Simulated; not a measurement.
The nuclear charge of neutral lawrencium is varied continuously with 103 electrons held in [Rn] 5f14 7s2 7p1. Method: Dirac Kohn-Sham, BLYP, spin-unpolarised, spherical densities, point nucleus; open shells are shared between the two j in proportion to 2j + 1; computed with a radial shooting solver on a logarithmic mesh with Libxc functionals. By the Hellmann-Feynman theorem dE/dZ = E(electron-nucleus)/Z, the electronic potential at the nucleus.

Z      E (hartree)  E(electron-nucleus)/Z (hartree)   HOMO  e(HOMO) (eV)  <r> HOMO (bohr)
102.8  -37590.7852                         -979.315  7p3/2        -0.697            6.277
103    -37787.0416                         -983.251  7p3/2        -1.512            5.656
103.2  -37984.0866                         -987.203  7p3/2        -2.432            5.237
103.4  -38181.9238                         -991.172  7p3/2        -3.438            4.921
103.6  -38380.5567                         -995.160  7p3/2        -4.520            4.668
103.8  -38579.9890                         -999.166  7p3/2        -5.668            4.459
104    -38780.2245                         -1003.19  7p3/2        -6.880            4.280

The central difference of E at Z = 103 is -983.254 hartree, to compare with the third column; the second derivative is -19.7 hartree.

Time and hardware: 7 timed runs behind this needed 0.25 to 0.27 s of wall time each (median 0.25 s), on one thread (processor not recorded).
